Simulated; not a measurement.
Reactions of CH4OSSn (`[OH][SnH]1[CH2][S]1`).

Program: an electronic-structure code. Geometries: PBE0-D4/def2-TZVP. ΔE: electronic, gas phase. CCSD(T)/CBS adds triple-zeta CCSD(T) − MP2 to the extrapolated MP2 energy (def2 sets, frozen cores). This one scheme is used for every species, atoms too. No spin–orbit coupling; open shells (•) take unrestricted orbitals. Spin–orbit coupling would lower the free atoms: a little for C, O, S; strongly for Sn. Elements past krypton have def2 core potentials. For Sn outer-core shells are correlated without core-valence functions, so the limit isn't a true one: a few kJ/mol of doubt a bond, and 10 to 20 or more in all where bonds break to atoms. Each species was taken in one conformer, which may not be the lowest.

(1) Order these by ΔE at CCSD(T)/CBS, lowest first. (Best estimate.)
A. `[OH][SnH]1[CH2][S]1` + NH₃ → `[NH2][SnH]1[CH2][S]1` + H₂O
B. `[OH][SnH]1[CH2][S]1` → C• + 4 H• + O• + S• + Sn•
C. `[OH][SnH]1[CH2][S]1` + `F[SiH3]` → `F[SiH2][SnH]1[CH2][S]1` + H₂O
D. `[OH][SnH]1[CH2][S]1` + H₂ → `[CH2]1[S][SnH2]1` + H₂O

Largest T1 diagnostic: 0.014, for `[OH][SnH]1[CH2][S]1`.

Results:

(1) C (-0.20 eV), D (-0.06 eV), A (+0.19 eV), B (+26.70 eV).

Wall times of runs on species here (2 to 10 atoms): PBE0-D4/def2-TZVP vibrational analysis (7 runs), 0.15 s to 3.3 min each; PBE0-D4/def2-TZVP relaxation (8 runs), 0.15 s to 3.2 min each. They ran on 2 to 4 threads of various AMD EPYC and Arm Neoverse processors (where recorded). Some hosts were shared with other jobs. The program was a development build.
